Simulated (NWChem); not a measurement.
Molecule: C$_{2}$H$_{4}$F$_{2}$OSi; SMILES O=C[C@H](F)[SiH2]F

```xyz
10

O     -1.0438    -2.2034     0.3320
C     -0.9250    -1.2059    -0.3216
C      0.3658    -0.4675    -0.5119
F      1.4284    -1.1558     0.0195
Si     0.3760     1.2410     0.3481
F     -0.8180     2.1233    -0.3149
H     -1.7937    -0.7174    -0.8382
H      0.5188    -0.3154    -1.5991
H      0.1134     1.0731     1.7993
H      1.6804     1.8973     0.0800
```
Atoms are numbered in this order, from 1.

Level: PBE0/def2-SVP (NWChem), optimised geometry, unscaled harmonic frequencies. 

| frequency (cm⁻¹) | IR intensity (km/mol) |
|---|---|
| 62 | 6.4 |
| 107 | 2.4 |
| 124 | 17.9 |
| 251 | 2.1 |
| 290 | 0.9 |
| 305 | 2.8 |
| 545 | 23.8 |
| 696 | 29.1 |
| 720 | 21.5 |
| 783 | 51.8 |
| 859 | 44.2 |
| 908 | 101.5 |
| 923 | 145.6 |
| 964 | 144.2 |
| 991 | 50.2 |
| 1161 | 19.0 |
| 1170 | 53.0 |
| 1334 | 9.0 |
| 1409 | 6.1 |
| 1892 | 196.6 |
| 2285 | 66.7 |
| 2300 | 105.2 |
| 2911 | 81.2 |
| 3046 | 6.4 |

The zero-point energy is 37.2 kcal/mol and the thermal correction to the enthalpy at 298.15 K (with zero-point energy) is 42.3 kcal/mol. The heat capacity Cv is 23.4 cal/(mol K) and the entropy at 298.15 K and 1 atm (symmetry number 1) is 85.1 cal/(mol K). The dipole moment is 2.53 D.

Rigid rotor and harmonic oscillator; modes under 100 cm⁻¹ make the entropy uncertain.
